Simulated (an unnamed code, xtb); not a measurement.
System: sum formula ZrH$_{4}$S (charge 0, singlet). SMILES: [SH][ZrH3]

Atoms: Zr1, H2, H3, H4, S5, H6. Bonds: Zr1-H2, Zr1-H3, Zr1-H4, Zr1-S5, S5-H6.

Optimised bond lengths (Å) and angles (degrees) at several levels: GFN-FF with xtb; GFN1-xTB with xtb; HF/def2-TZVP with the unnamed code; PBE/def2-TZVP with the unnamed code; r2SCAN/def2-TZVP with the unnamed code.

```json
[
 {"coordinate": "Zr1-H2", "GFN-FF": "1.796", "GFN1-xTB": "1.827", "HF/def2-TZVP": "1.858", "PBE/def2-TZVP": "1.860", "r2SCAN/def2-TZVP": "1.853"},
 {"coordinate": "Zr1-H3", "GFN-FF": "1.797", "GFN1-xTB": "1.821", "HF/def2-TZVP": "1.856", "PBE/def2-TZVP": "1.855", "r2SCAN/def2-TZVP": "1.849"},
 {"coordinate": "Zr1-S5", "GFN-FF": "2.390", "GFN1-xTB": "2.393", "HF/def2-TZVP": "2.466", "PBE/def2-TZVP": "2.405", "r2SCAN/def2-TZVP": "2.404"},
 {"coordinate": "S5-H6", "GFN-FF": "1.337", "GFN1-xTB": "1.315", "HF/def2-TZVP": "1.337", "PBE/def2-TZVP": "1.369", "r2SCAN/def2-TZVP": "1.358"},
 {"coordinate": "H2-Zr1-H3", "GFN-FF": "108.7", "GFN1-xTB": "110.5", "HF/def2-TZVP": "109.5", "PBE/def2-TZVP": "112.4", "r2SCAN/def2-TZVP": "112.2"},
 {"coordinate": "H2-Zr1-S5", "GFN-FF": "110.9", "GFN1-xTB": "107.2", "HF/def2-TZVP": "109.7", "PBE/def2-TZVP": "107.1", "r2SCAN/def2-TZVP": "106.7"},
 {"coordinate": "H3-Zr1-H4", "GFN-FF": "109.0", "GFN1-xTB": "106.1", "HF/def2-TZVP": "107.4", "PBE/def2-TZVP": "110.1", "r2SCAN/def2-TZVP": "110.1"},
 {"coordinate": "H3-Zr1-S5", "GFN-FF": "109.8", "GFN1-xTB": "111.3", "HF/def2-TZVP": "110.4", "PBE/def2-TZVP": "107.3", "r2SCAN/def2-TZVP": "107.7"},
 {"coordinate": "Zr1-S5-H6", "GFN-FF": "110.7", "GFN1-xTB": "119.0", "HF/def2-TZVP": "92.0", "PBE/def2-TZVP": "82.6", "r2SCAN/def2-TZVP": "83.1"}
]
```
